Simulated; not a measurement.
Start from `F/C=[CH]\[GeH2][F]` and change one atom or group (the configuration at the double bond changes too) to get `C#C/C=C/F`.

PBE0-D4/def2-TZVP geometries, multiplicity 1. Each molecule was computed in one conformer, which needn't be the lowest.

Scalar relativity is left out up to krypton.

```
                                        property  `F/C=[CH]\[GeH2][F]`
           HOMO–LUMO gap (B3LYP/def2-TZVPP) / eV                  7.08
  size of the dipole moment (PBE/def2-TZVPP) / D                  1.96
             HOMO energy (B3LYP/def2-TZVPP) / eV                 -7.89
              HOMO energy (PBE0/def2-TZVPP) / eV                 -8.11
           HOMO energy (ωB97M-V/def2-TZVPP) / eV                -10.35
size of the dipole moment (B3LYP/def2-TZVPP) / D                  2.02
```

(1) Give the same properties after the change, and the shifts. (An estimate is asked.)

## Answers

(1) Computed: 
| property | `C#C/C=C/F` | shift |
| --- | --- | --- |
| HOMO–LUMO gap (B3LYP/def2-TZVPP) / eV | 5.80 | -1.28 |
| size of the dipole moment (PBE/def2-TZVPP) / D | 0.61 | -1.35 |
| HOMO energy (B3LYP/def2-TZVPP) / eV | -6.91 | 0.98 |
| HOMO energy (PBE0/def2-TZVPP) / eV | -7.12 | 0.99 |
| HOMO energy (ωB97M-V/def2-TZVPP) / eV | -9.23 | 1.12 |
| size of the dipole moment (B3LYP/def2-TZVPP) / D | 0.78 | -1.24 |

With PBE0 the HOMO rises by 0.99 eV and the LUMO falls by 0.32 eV, so the gap narrows by about 1.31 eV. PBE moves the HOMO by 0.85 eV and ωB97M-V by 1.12 eV. Dipoles are sizes alone; their direction can turn.

B3LYP here is the variant with VWN-RPA as its local correlation; programs differ in this.

Positive LUMOs are unbound, so they and the gaps depend on the basis.

Wall times of runs on species here (8 to 9 atoms): PBE0-D4/def2-TZVPP single point (2 runs), 2.1 to 3.3 s each on 2 to 4 threads; B97M-V/def2-TZVPP single point, 7 s on 2 threads; wB97M-V/def2-TZVPP single point (2 runs), 9 to 11 s each on 2 to 4 threads; PBE0-D4/def2-TZVP vibrational analysis, 87 s on 2 threads; PBE0-D4/def2-TZVP relaxation (2 runs), 20 s to 3.6 min each on 2 to 4 threads. They ran on Arm Neoverse V1 or Arm Neoverse V2. The hosts were shared, and the program was a development build.
